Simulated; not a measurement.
Program: an electronic-structure code. Geometries: PBE0-D4/def2-TZVP. ΔE: electronic, gas phase. CBS: MP2 limit from def2 TZ/QZ plus the TZ coupled-cluster correction, frozen cores. DFT in def2-TZVPP. B3LYP here is the variant with VWN-RPA as its local correlation; programs differ in this. Elements past krypton have def2 core potentials. For Br, Sn outer-core shells are correlated without core-valence functions, which leaves a few kJ/mol of doubt a bond. Scalar relativity is left out up to krypton. Each species was taken in one conformer, which may not be the lowest.

`BOC[SiH2]Br` + `Cl[SiH2][SnH3]` → `B[SiH](Cl)[SnH3]` + `OC[SiH2]Br`  (formal exchange of groups at a B–O bond)

`BOC[SiH2]Br`:

```xyz
11

B     1.338   -1.530    0.118
O     1.117   -0.310   -0.400
C     0.398    0.686    0.308
Si   -1.313    0.929   -0.447
Br   -2.427   -0.983   -0.274
H     0.983   -1.783    1.238
H     1.909   -2.312   -0.582
H     0.956    1.626    0.241
H     0.305    0.425    1.369
H    -1.222    1.279   -1.882
H    -2.044    1.974    0.310
```

`Cl[SiH2][SnH3]`:

```xyz
8

Cl    2.430   -0.166   -1.191
Si    0.571   -0.914   -0.692
Sn   -0.693    0.824    0.706
H    -0.141   -1.224   -1.957
H     0.782   -2.176    0.059
H    -0.874    2.267   -0.183
H    -2.242    0.234    1.118
H     0.167    1.156    2.140
```

`B[SiH](Cl)[SnH3]`:

Cartesian coordinates in Å:
```
B -0.379 -0.935 0.983
Si -0.208 -1.326 -0.843
Cl -1.673 -1.136 -2.251
Sn 0.388 1.278 0.159
H 0.597 -1.164 1.642
H -1.435 -0.650 1.460
H 1.053 -1.601 -1.574
H 0.076 2.023 1.657
H -0.478 2.115 -1.055
H 2.059 1.397 -0.178
```

`OC[SiH2]Br`:

Z-matrix (Å, degrees):
```
C
Si 1 1.884
O 1 1.415 2 112.3
H 1 1.100 2 110.0 3 -125.5
H 1 1.095 2 108.7 3 118.1
Br 2 2.234 1 105.9 3 53.9
H 2 1.484 1 112.3 3 171.7
H 2 1.481 1 112.3 3 -62.5
H 3 0.963 1 108.2 2 -54.6
```

| level | ΔE (kcal/mol) | difference from CCSD(T)/CBS |
| --- | --- | --- |
| PBE-D4 | 30.6 | -7.2 |
| B3LYP-D4 | 39.7 | 1.9 |
| PBE | 31.1 | -6.7 |
| HF/def2-TZVPP | 55.0 | 17.2 |
| SCS-MP2/def2-TZVPP | 40.8 | 3.0 |
| CCSD/def2-TZVPP | 41.1 | 3.3 |
| HF/def2-QZVPP | 55.4 | 17.6 |
| MP2/def2-QZVPP | 37.0 | -0.8 |
| HF/CBS(def2) | 55.4 | 17.6 |
| MP2/CBS(def2) | 36.6 | -1.2 |
| CCSD(T)/CBS | 37.8 | 0 |

Largest T1 diagnostic among the species: 0.013.

The D4 term adds −0.8 kcal/mol with B3LYP and −0.4 kcal/mol with PBE0; it sums over pairs of atoms, weighted by their polarisabilities, and B3LYP, whose exchange is more repulsive, gets the larger term. In def2-TZVPP, CCSD(T) changes the Hartree–Fock value by −16.5 kcal/mol (the triples alone add −2.6 kcal/mol) and MP2 changes it by −17.7 kcal/mol.

CCSD(T)/CBS has its own doubt, a few kJ/mol and more with outer-core shells, so smaller differences from it don't rank the levels.

Wall-clock times of runs on species here (8 to 11 atoms): PBE-D4/def2-TZVPP single point (4 runs), 1.1 to 3.2 s each; PBE0-D4/def2-TZVPP single point (4 runs), 1.4 to 3.8 s each; B3LYP-D4/def2-TZVPP single point (4 runs), 2.2 to 6.5 s each; PBE0-D4/def2-TZVP relaxation (4 runs), 20 s to 3 min each; CCSD(T)/def2-TZVPP single point (4 runs), 82 s to 2.1 min each; PBE0-D4/def2-TZVP vibrational analysis (3 runs), 97 s to 2.3 min each. They ran on 2 to 4 threads of various AMD EPYC and Arm Neoverse processors (where recorded). Some hosts were shared, so the times are rough. The program was a development build.
